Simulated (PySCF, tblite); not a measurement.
Isomers of C3H2F3O (doublet state), one GFN2-xTB conformer each. Single-point energies are computed at B3LYP/pcH-1 (PySCF, gas phase, no added dispersion term), electronic only. GFN2-xTB treats the open shell by occupation alone, and not every SCF solution was tested for stability.

Task: Rank them by B3LYP/pcH-1 energy, lowest first (kJ/mol).
A. `[CH2:1]=[C:2][O:3][C:4]([F:5])([F:6])[F:7]` (doublet state) with C1–C2–O3–C4 30°
B. `[O:1]=[C:2][CH2:3][C:4]([F:5])([F:6])[F:7]` (doublet state) with O1–C2–C3–C4 -1°
C. `[F:1]/[CH:2]=[C:3]\[O:4][CH:5]([F:6])[F:7]` (doublet state) with C2–C3–O4–C5 -37°, C3–O4–C5–F6 -179°
D. `[F:1][C:2]1[O:3][C@@H:4]1[CH:5]([F:6])[F:7]` (doublet state) with O3–C4–C5–F6 99°
E. `[CH2:1][C:2](=[O:3])[C:4]([F:5])([F:6])[F:7]` (doublet state) with H–C1–C2–O3 0° and 180°

Result: B (0.0), E (16.9), A (149.3), D (201.9), C (204.9).

Neighbours under 21 kJ/mol apart (O=[C]CC(F)(F)F and [CH2]C(=O)C(F)(F)F; F[C]1O[C@@H]1C(F)F and F/C=[C]\OC(F)F) can change places with a better method, another conformer or zero-point energy. GFN2-xTB itself gives, in the same order: 0.0, 19.0, 51.2, 93.8, 97.2. Both levels put the same isomer lowest; measured from each level's own lowest isomer, the values differ by up to 108.1 kJ/mol (F[C]1O[C@@H]1C(F)F: 93.8 against 201.9).

Task: What happens when harmonic zero-point energies from GFN2-xTB frequencies are added?

Result: 
| SMILES | ZPE (kJ/mol) | electronic (kJ/mol) | with ZPE (kJ/mol) |
| --- | --- | --- | --- |
| O=[C]CC(F)(F)F | 122.6 | 0.0 | 0.0 |
| [CH2]C(=O)C(F)(F)F | 117.8 | 16.9 | 12.2 |
| C=[C]OC(F)(F)F | 118.5 | 149.3 | 145.2 |
| F[C]1O[C@@H]1C(F)F | 126.6 | 201.9 | 205.9 |
| F/C=[C]\OC(F)F | 122.0 | 204.9 | 204.3 |

The zero-point energies span 8.8 kJ/mol. The lowest isomer stays, but the order above it changes.

Task: As an exercise, what shares would exp(−E/RT) give at 500 K from these electronic energies alone (no entropy, no degeneracies)?

Result: RT = 4.157 kJ/mol: O=[C]CC(F)(F)F 98.3 %, [CH2]C(=O)C(F)(F)F 1.7 %, C=[C]OC(F)(F)F under 0.1 %, F[C]1O[C@@H]1C(F)F under 0.1 %, F/C=[C]\OC(F)F under 0.1 %.

Wall-clock times with 9 atoms in the input: PySCF (5 runs), 23 to 44 s each. They ran on one thread of various Arm Neoverse processors. Each time covers all that its run computed. The hosts were shared with other jobs.
